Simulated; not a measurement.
A set of 12 reactions (ligand exchange), with CCSD(T)/CBS values in kJ/mol:

```csv
reaction,ΔE
`CC(N)N[SiH3]` + `B/C=C/O` → `B/C=C/O[SiH3]` + `CC(N)N`,-27.7
`CN(C)P` + `CCN[SiH3]` → `CCN([SiH3])P` + `CNC`,-4.9
`C[SiH2]O[SiH3]` + `[CH3][AlH][OH]` → `[CH3][AlH][O][SiH2]C` + `O[SiH3]`,-1.4
`[SiH3]O[SiH3]` + `OB(O)[SiH3]` → `OB([SiH3])O[SiH3]` + `O[SiH3]`,4.2
`[NH2][Sc]([OH])[OH]` + HCl → `[OH][Sc]([OH])[Cl]` + NH₃,-121.8
`NB(O)Cl` + CH₃SH → `CSB(O)Cl` + NH₃,36.9
`C=C[Si](N)(O)Cl` + NH₃ → `C=C[Si](N)(N)O` + HCl,42.3
`[F][GeH]([F])[F]` + CH₃OH → `C[O][GeH]([F])[F]` + H–F,12.2
`[OH][Ga]([Cl])[Br]` + HCl → `[OH][Ga]([Cl])[Cl]` + HBr,12.7
`COB(C)Br` + NH₃ → `CB(N)Br` + CH₃OH,16.9
`[AlH2][CH2]CBr` + `CCNC` → `CC[N](C)[AlH2]` + `CCBr`,-102.9
`O=C=N[SiH](F)Cl` + `[SH][GeH3]` → `F[SiH](Cl)[S][GeH3]` + `N=C=O`,29.1
```

Isolated molecules relaxed with PBE0-D4/def2-TZVP; ΔE leaves out vibrations. CCSD(T)/CBS adds triple-zeta CCSD(T) − MP2 to the extrapolated MP2 energy (def2 sets, frozen cores). This one scheme is used for every species. Double bonds are as drawn, so ΔE can hold a change between cis and trans. DFT in def2-TZVPP. B3LYP here is the variant with VWN-RPA as its local correlation; programs differ in this. For Br, Ga, Ge, Sc outer-core shells are correlated without core-valence functions, which leaves a few kJ/mol of doubt a bond. Scalar relativity is left out up to krypton. One conformer a species, not always the lowest.

(1) Give the mean, mean absolute and largest difference (level minus CCSD(T)/CBS, kJ/mol) for: PBE-D4, r2SCAN-D4, PBE0-D4, B3LYP-D4, ωB97X-V, ωB97M-V, B2PLYP, PBE0, B3LYP, HF/def2-TZVPP, SCS-MP2/def2-TZVPP, CCSD/def2-TZVPP, HF/def2-QZVPP, HF/CBS(def2). (Best estimate.)

The largest T1 diagnostic in the set is 0.018, for `N=C=O` (customary mark 0.02).

CCSD(T)/CBS is a level of theory with its own doubt, and the functionals carry their triple-zeta basis error, so these figures describe this set and don't rank the functionals.

Answers

(1) The calculation gave: 
```json
{"level": "PBE-D4", "mean": "0.9", "mean absolute": "4.5", "largest": "-11.2"}
{"level": "r2SCAN-D4", "mean": "0.9", "mean absolute": "2.6", "largest": "10.1"}
{"level": "PBE0-D4", "mean": "0.8", "mean absolute": "3.3", "largest": "8.4"}
{"level": "B3LYP-D4", "mean": "1.4", "mean absolute": "1.7", "largest": "6.9"}
{"level": "ωB97X-V", "mean": "1.3", "mean absolute": "2.6", "largest": "8.8"}
{"level": "ωB97M-V", "mean": "1.4", "mean absolute": "2.4", "largest": "8.2"}
{"level": "B2PLYP", "mean": "2.1", "mean absolute": "3.1", "largest": "9.4"}
{"level": "PBE0", "mean": "2.2", "mean absolute": "4.1", "largest": "10.7"}
{"level": "B3LYP", "mean": "3.7", "mean absolute": "5.2", "largest": "14.2"}
{"level": "HF/def2-TZVPP", "mean": "4.5", "mean absolute": "10.9", "largest": "30.9"}
{"level": "SCS-MP2/def2-TZVPP", "mean": "0.7", "mean absolute": "2.2", "largest": "7.8"}
{"level": "CCSD/def2-TZVPP", "mean": "1.2", "mean absolute": "2.7", "largest": "10.0"}
{"level": "HF/def2-QZVPP", "mean": "4.7", "mean absolute": "11.3", "largest": "32.0"}
{"level": "HF/CBS(def2)", "mean": "4.7", "mean absolute": "11.3", "largest": "32.1"}
```

Wall-clock times of runs on species here (2 to 15 atoms): PBE-D4/def2-TZVPP single point (41 runs), 0.2 to 12 s each on 2 to 4 threads, plus one NVIDIA H100 GPU for 3 of the runs; B3LYP-D4/def2-TZVPP single point (41 runs), 0.25 to 15 s each on 2 to 4 threads, plus one NVIDIA H100 GPU for 3 of the runs; B97M-V/def2-TZVPP single point (31 runs), 0.45 to 21 s each on 2 to 4 threads; CCSD(T)/def2-QZVPP single point (9 runs), 0.75 to 87 s each on 2 to 4 threads, plus one NVIDIA H100 GPU for 2 of the runs; PBE0-D4/def2-TZVP relaxation (41 runs), 0.65 s to 1.7 min each on 2 to 4 threads, plus one NVIDIA H100 GPU for 3 of the runs; PBE0-D4/def2-TZVP vibrational analysis (31 runs), 1.2 s to 6.1 min each on 2 to 4 threads. They ran on various AMD EPYC, Arm Neoverse and Intel Xeon processors (where recorded). Some hosts and some GPUs were shared, and the program was a development build.
